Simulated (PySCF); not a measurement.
**Inner-shell spinors of the heavy atoms in SMILES CC[Te]CC, C$_{4}$H$_{10}$Te**

Atom-mapped SMILES (the numbers label the heavy atoms): `[CH3:1][CH2:2][Te:3][CH2:4][CH3:5]`. Hydrogens are named by the atom that carries them.

Level of theory for the core levels: PBE0/pcJ-1 (dyall-v2z on Te), isolated molecule, Gaussian nuclear model, PBE0-D3(BJ)/def2-SVP geometry (PySCF 2.14 with density-fitted X2C routines).

Spinor energies are not binding energies: they lack relaxation and carry the functional's self-interaction error, while the splittings of deep shells compare well with spectra.

Question: List the spinor energies −ε of Te3 between 25 eV and 9 keV with their spin–orbit splittings (two-component X2C with spin–orbit coupling (screened-nuclear two-electron part)).

Answer: 
```tsv
shell	−ε (eV)	splitting (eV)
2s	4879.4	
2p1/2	4568.1	273.99
2p3/2	4294.1	
3s	980.8	
3p1/2	852.7	51.61
3p3/2	801.1	
3d3/2	575.7	10.64
3d5/2	565.1	
4s	170.48	
4p1/2	125.88	9.84
4p3/2	116.03	
4d3/2	44.46	1.51
4d5/2	42.95
```

Question: What binding energies does ΔSCF with one localised hole give?

Answer: 
```
atom   line  binding energy (eV)  −ε less binding energy (eV)  partner line (eV)
 Te3  3d5/2               576.64                       -11.56       3d3/2 587.28
 Te3  4d5/2                46.58                        -3.63        4d3/2 48.09
```

−ε falls short of the binding energy where the functional's self-interaction lifts the orbital by more than relaxation lowers the ion. The partner line adds the orbital splitting. Absolute values are off by a few eV, shifts between compounds are better.

Timing: the PySCF run behind this (15 atoms in its input) took 4.7 min of wall time on one thread of Arm Neoverse V2, with a peak memory of 1.7 GiB. The host was shared with other jobs.
